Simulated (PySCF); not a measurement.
Heteroatom series: thiophene-heterole dimer. Gas-phase values, no solvent. One relaxed conformer stands for each flexible species; it need not be the lowest. Strings in code marks are SMILES.

The T1 excitation (TDA) from two functionals at the same geometries (PBE0-D3(BJ)/def2-SVP), both in PySCF: PBE-D3(BJ)/def2-TZVP and ωB97X-D3(BJ)/def2-TZVP. Excitations are Tamm–Dancoff values on a coarser integration grid. The basis has no diffuse functions, so Rydberg states are missing or too high.

```csv
species,PBE-D3(BJ)/def2-TZVP (eV),ωB97X-D3(BJ)/def2-TZVP (eV)
E = [NH] (`c1[nH]c(cc1)-c1sccc1` (N–C–C–S torsion 0°)),2.65,2.92
E = C (`C1=CCC(c2cccs2)=C1` (C–C–C–S torsion 0°)),2.17,2.41
E = [GeH2] (`C1=[CH][GeH2][C](c2cccs2)=C1` (Ge–C–C–S torsion 180°)),1.97,2.21
E = [SnH2] (`C1=[CH][SnH2][C](c2cccs2)=C1` (Sn–C–C–S torsion 0°)),1.99,2.22
E = C(C)(C) (`CC1(C)C=CC=C1c1sccc1` (C–C–C–S torsion 179°)),2.15,2.36
E = [Si](F)(F) (`F[Si]1(F)C=CC=C1c1cccs1` (Si–C–C–S torsion 180°)),1.76,2.02
```

Over these rows, drawn at random from the members with no instability flagged (it was tested for open shells, ions and some series alone), PBE minus ωB97X-D3(BJ): mean -0.24 eV, from -0.27 eV to -0.21 eV.
